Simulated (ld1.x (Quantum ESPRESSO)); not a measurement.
Plane-wave convergence, RRKJ potential for hydrogen

* Element: H (Z = 1)
* Generator: ld1.x (Quantum ESPRESSO) 7.5
* Type: norm-conserving RRKJ (Kleinman–Bylander form)
* Functional: PBE
* Relativity: scalar-relativistic
* Frozen core: none
* Valence charge: 1
* Reference configuration: 1s1
* Partial waves: 1s (bound): rc 1.00 bohr
* Local potential: the s channel
* Core correction: none

The pseudo-atom Hamiltonian at the reference potential is diagonalised in spherical Bessel functions j_l(qr) that vanish at 20 bohr, with q² up to the cutoff. All-electron valence levels (Ry): 1s -0.4772.

Question: How do the lowest levels (Ry) of each channel move with the cutoff, and are there ghosts?

Answer:

| cutoff (Ry) | s #1 | s #2 | p #1 | p #2 | d #1 | d #2 | f #1 | Σ f·Δε (mRy) |
| --- | --- | --- | --- | --- | --- | --- | --- | --- |
| 8 | -0.4179 | 0.0130 | 0.0295 | 0.1001 | 0.0773 | 0.1847 | 0.1194 | 59.3 |
| 10 | -0.4314 | 0.0122 | 0.0294 | 0.1001 | 0.0773 | 0.1847 | 0.1194 | 45.8 |
| 15 | -0.4504 | 0.0112 | 0.0294 | 0.1001 | 0.0773 | 0.1847 | 0.1194 | 26.8 |
| 18 | -0.4597 | 0.0108 | 0.0294 | 0.1000 | 0.0773 | 0.1847 | 0.1194 | 17.5 |
| 21 | -0.4643 | 0.0106 | 0.0294 | 0.1000 | 0.0773 | 0.1847 | 0.1194 | 12.9 |
| 30 | -0.4716 | 0.0102 | 0.0294 | 0.1000 | 0.0773 | 0.1847 | 0.1194 | 5.6 |
| 35 | -0.4740 | 0.0101 | 0.0294 | 0.1000 | 0.0773 | 0.1847 | 0.1194 | 3.2 |
| 40 | -0.4755 | 0.0100 | 0.0294 | 0.1000 | 0.0773 | 0.1847 | 0.1194 | 1.7 |
| 45 | -0.4762 | 0.0100 | 0.0294 | 0.1000 | 0.0773 | 0.1847 | 0.1194 | 1.1 |
| 55 | -0.4769 | 0.0099 | 0.0294 | 0.1000 | 0.0773 | 0.1847 | 0.1194 | 0.3 |
| 60 | -0.4770 | 0.0099 | 0.0294 | 0.1000 | 0.0773 | 0.1847 | 0.1194 | 0.2 |
| 400 | -0.4772 | 0.0099 | 0.0294 | 0.1000 | 0.0773 | 0.1847 | 0.1194 | 0.0 |

Result: no extra level below or beside the all-electron valence levels (s, p, d, f tested); 10 mRy is reached at 25 Ry and 1 mRy at 50 Ry.

The calculation behind this took 0.2 s (wall time) on one thread (processor not recorded).
